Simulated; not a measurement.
Reactions of Al₂H₄O (`[OH][AlH][AlH2]`).

Computed with an electronic-structure code on PBE0-D4/def2-TZVP structures; ΔE is electronic, products minus reactants. CCSD(T)/CBS adds triple-zeta CCSD(T) − MP2 to the extrapolated MP2 energy (def2 sets, frozen cores). This one scheme is used for every species. Each species was taken in one conformer, which may not be the lowest.

(1) Order these by ΔE at CCSD(T)/CBS, lowest first. (Best estimate.)
A. `[OH][AlH][AlH2]` + `C[SiH2]C` → `C[SiH2][CH2][AlH2]` + `[OH][AlH2]`
B. `[OH][AlH][AlH2]` + `N=CS` → `[AlH2]/[N]=C\S` + `[OH][AlH2]`
C. `[OH][AlH][AlH2]` + `O[SiH2][AlH2]` → `[AlH2][O][SiH2][AlH2]` + `[OH][AlH2]`
D. `[OH][AlH][AlH2]` + H₂S → `[OH][AlH][SH]` + `[AlH3]`
E. `[OH][AlH][AlH2]` + `[AlH2][SH]` → `[AlH2][S][AlH2]` + `[OH][AlH2]`
F. `[OH][AlH][AlH2]` + `C[SiH3]` → `C[SiH2][AlH][AlH2]` + H₂O
G. `[OH][AlH][AlH2]` + propane → `C[CH](C)[AlH][OH]` + `[AlH3]`
H. `[OH][AlH][AlH2]` + acetylene → `C#[C][AlH][OH]` + `[AlH3]`

Largest T1 diagnostic: 0.015, for `[AlH2]/[N]=C\S`.

Answers

(1) C (-1.66 eV), E (-1.28 eV), D (-1.17 eV), B (-0.93 eV), H (-0.65 eV), A (-0.10 eV), G (+0.28 eV), F (+1.43 eV).

Wall-clock times of runs on species here (3 to 14 atoms): PBE0-D4/def2-TZVP relaxation (20 runs), 0.6 s to 2.1 min each; PBE0-D4/def2-TZVP vibrational analysis (18 runs), 0.8 s to 3.1 min each. They ran on 2 to 4 threads of various AMD EPYC, Arm Neoverse and Intel Xeon processors (where recorded). Some hosts were shared, so the times are rough. The program was a development build.
